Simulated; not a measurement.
Q: These are the eigenvalues of the occupied orbitals of an atom or ion with whole-number occupations (hartree). Method: scalar-relativistic Kohn-Sham, SCAN, spin-polarised, spherical densities, finite nucleus; meta-GGA in the generalised Kohn-Sham scheme; Fermi nuclear charge, rms radius of each element as measured or else 0.836 A^(1/3) + 0.57 fm; computed with a radial shooting solver on a logarithmic mesh with Libxc functionals.

| orbital | eigenvalue |
|---|---|
| 1s down | -5806.863 |
| 1s up | -5806.863 |
| 2s up | -1148.988 |
| 2s down | -1148.983 |
| 2p up | -906.8104 |
| 2p down | -906.8055 |
| 3s up | -307.6896 |
| 3s down | -307.6397 |
| 3p up | -242.0723 |
| 3p down | -242.0124 |
| 3d up | -195.6079 |
| 3d down | -195.5517 |
| 4s up | -89.92354 |
| 4s down | -89.88249 |
| 4p up | -68.54342 |
| 4p down | -68.50693 |
| 4d up | -50.75029 |
| 4d down | -50.70415 |
| 4f up | -33.31397 |
| 4f down | -33.24054 |
| 5s up | -27.24725 |
| 5s down | -27.02039 |
| 5p up | -20.26519 |
| 5p down | -19.99364 |
| 5d up | -13.89789 |
| 5d down | -13.61798 |
| 6s up | -9.48205 |
| 6s down | -9.41131 |
| 5f up | -7.86751 |
| 6p up | -7.38955 |
| 6p down | -7.32301 |

Which element is it, and in what charge state? The configuration may be excited. Open shells, if any, are filled with parallel spins first.

A: Z = 104, rutherfordium, charge +11: Rf11+ in [Rn] 5f7. The list shows which subshells hold electrons but not how many an open one holds; the 1s level, -5806.9 hartree, gives Z - s = 107.8 by -(Z - s)^2/2, which with screening and relativity narrows Z to a few neighbours, and the depths of the outer levels then fix element, charge and occupations together.

The calculation behind this took 0.45 s of wall time on one thread (processor not recorded).
